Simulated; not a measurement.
Results of a calculation; reference values are marked as such.
Species: Re III. Configuration: [Xe] 4f14 5d5.

Code: a radial shooting solver on a logarithmic mesh with Libxc functionals. Model: scalar-relativistic Kohn-Sham, Wu-Cohen GGA, spin-polarised, spherical densities, point nucleus; open shells are filled with parallel spins first (spin-orbit coupling, left out, can overturn this in heavy ions).

Energy parts (hartree):
total: -16690.2854
kinetic: 18447.4895
electron-nucleus: -41276.9124
Hartree: 6468.1235
exchange-correlation: -328.9859

Orbitals (lengths in bohr, moments of r in powers of bohr):
orbital,occ.,eigenvalue (hartree),<r^2>,<r>,<1/r>
1s up,1,-2634.109,0.0004478,0.01803,88.79
1s down,1,-2634.109,0.0004478,0.01803,88.79
2s up,1,-457.1911,0.006875,0.07621,20.77
2s down,1,-457.1819,0.006875,0.07621,20.77
2p up,3,-399.0679,0.005708,0.06834,18.75
2p down,3,-399.0604,0.005708,0.06834,18.75
3s up,1,-106.3015,0.04457,0.1974,7.692
3s down,1,-106.2986,0.04457,0.1974,7.692
3p up,3,-89.16556,0.04540,0.1979,7.085
3p down,3,-89.16230,0.04540,0.1979,7.085
3d up,5,-69.73775,0.03764,0.1793,6.690
3d down,5,-69.73162,0.03764,0.1793,6.690
4s up,1,-22.65412,0.2191,0.4406,3.275
4s down,1,-22.64546,0.2191,0.4406,3.275
4p up,3,-17.03330,0.2498,0.4686,2.972
4p down,3,-17.02501,0.2497,0.4686,2.971
4d up,5,-9.98323,0.2898,0.5001,2.647
4d down,5,-9.97331,0.2894,0.4999,2.648
4f up,7,-2.16241,0.4235,0.5828,2.159
4f down,7,-2.14351,0.4147,0.5781,2.169
5s up,1,-3.77086,1.214,1.039,1.288
5s down,1,-3.69046,1.194,1.031,1.301
5p up,3,-2.37684,1.663,1.212,1.084
5p down,3,-2.27126,1.627,1.199,1.099
5d up,5,-0.83497,3.646,1.767,0.7302
5d down,0,-0.69972,3.731,1.780,0.7324
6s up,0,-0.77129,7.868,2.650,0.4802
6p up,0,-0.51052,12.46,3.330,0.3797

The highest occupied level is 5d up at -22.721 eV. For comparison, the ionisation energy in NIST's Atomic Spectra Database is 27 eV (theoretical). In exact Kohn-Sham theory the highest level is minus the ionisation energy, but local and semilocal functionals leave it too shallow, through self-interaction and a potential that decays too fast; potentials with the right tail come closer.

Time and hardware: the calculation behind this took 0.34 s on one thread (processor not recorded).
